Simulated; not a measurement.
Results of a calculation; reference values are marked as such.
Species: the fermium ion Fm2+. Configuration: [Rn] 5f12.

Level of theory: scalar-relativistic Kohn-Sham, BLYP, spin-polarised, spherical densities, finite nucleus; open shells are filled with parallel spins first (spin-orbit coupling, left out, can overturn this in heavy ions); Fermi nuclear charge, rms radius 5.89 fm (estimated from 0.836 A^(1/3) + 0.57 fm) (a radial shooting solver on a logarithmic mesh with Libxc functionals).

Energy parts (Ry):
total: -69386.8425
kinetic: 84777.8628
electron-nucleus: -178483.5253
Hartree: 25421.6491
exchange-correlation: -1102.8291

Orbitals (lengths in bohr, moments of r in powers of bohr; r(90%) holds 90 % of the orbital's charge):
| orbital | occ. | eigenvalue (Ry) | <r> | <1/r> | <r^2> | r(90%) |
|---|---|---|---|---|---|---|
| 1s up | 1 | -10479.80 | 0.01200 | 143.7 | 0.0002050 | 0.0224 |
| 1s down | 1 | -10479.80 | 0.01200 | 143.7 | 0.0002050 | 0.0224 |
| 2s up | 1 | -2025.990 | 0.05032 | 33.95 | 0.003026 | 0.0790 |
| 2s down | 1 | -2025.990 | 0.05032 | 33.95 | 0.003026 | 0.0790 |
| 2p up | 3 | -1628.961 | 0.04811 | 26.91 | 0.002844 | 0.0789 |
| 2p down | 3 | -1628.960 | 0.04811 | 26.91 | 0.002844 | 0.0789 |
| 3s up | 1 | -525.5318 | 0.1301 | 12.40 | 0.01943 | 0.191 |
| 3s down | 1 | -525.5111 | 0.1301 | 12.40 | 0.01943 | 0.191 |
| 3p up | 3 | -417.3826 | 0.1364 | 10.45 | 0.02161 | 0.204 |
| 3p down | 3 | -417.3604 | 0.1364 | 10.46 | 0.02161 | 0.204 |
| 3d up | 5 | -335.2755 | 0.1246 | 9.594 | 0.01814 | 0.193 |
| 3d down | 5 | -335.2579 | 0.1246 | 9.594 | 0.01814 | 0.193 |
| 4s up | 1 | -140.8262 | 0.2794 | 5.436 | 0.08808 | 0.399 |
| 4s down | 1 | -140.8128 | 0.2794 | 5.436 | 0.08809 | 0.399 |
| 4p up | 3 | -105.6198 | 0.3047 | 4.666 | 0.1054 | 0.439 |
| 4p down | 3 | -105.6088 | 0.3047 | 4.666 | 0.1054 | 0.439 |
| 4d up | 5 | -74.34332 | 0.3149 | 4.208 | 0.1139 | 0.464 |
| 4d down | 5 | -74.33099 | 0.3149 | 4.208 | 0.1139 | 0.464 |
| 4f up | 7 | -42.71111 | 0.3047 | 3.869 | 0.1078 | 0.467 |
| 4f down | 7 | -42.69135 | 0.3047 | 3.869 | 0.1078 | 0.467 |
| 5s up | 1 | -33.13273 | 0.5669 | 2.516 | 0.3592 | 0.798 |
| 5s down | 1 | -33.07094 | 0.5665 | 2.519 | 0.3588 | 0.798 |
| 5p up | 3 | -21.84286 | 0.6434 | 2.136 | 0.4646 | 0.913 |
| 5p down | 3 | -21.76451 | 0.6430 | 2.138 | 0.4640 | 0.913 |
| 5d up | 5 | -11.14374 | 0.7435 | 1.793 | 0.6278 | 1.08 |
| 5d down | 5 | -11.05420 | 0.7431 | 1.795 | 0.6273 | 1.08 |
| 5f up | 7 | -1.47517 | 1.105 | 1.217 | 1.511 | 1.78 |
| 5f down | 5 | -1.39222 | 1.118 | 1.209 | 1.555 | 1.81 |
| 6s up | 1 | -5.50843 | 1.251 | 1.062 | 1.750 | 1.78 |
| 6s down | 1 | -5.43403 | 1.254 | 1.058 | 1.760 | 1.79 |
| 6p up | 3 | -2.92805 | 1.595 | 0.8096 | 2.870 | 2.32 |
| 6p down | 3 | -2.87719 | 1.604 | 0.8041 | 2.906 | 2.33 |

The highest occupied level is 5f down at -18.942 eV. The spin density at the nucleus is -7.16 e/bohr^3 (1s 0.01, 2s -1.46, 3s -10.24, 4s 9.66, 5s -33.58, 6s 28.46).

The calculation behind this needed 0.46 s on one thread (processor not recorded).
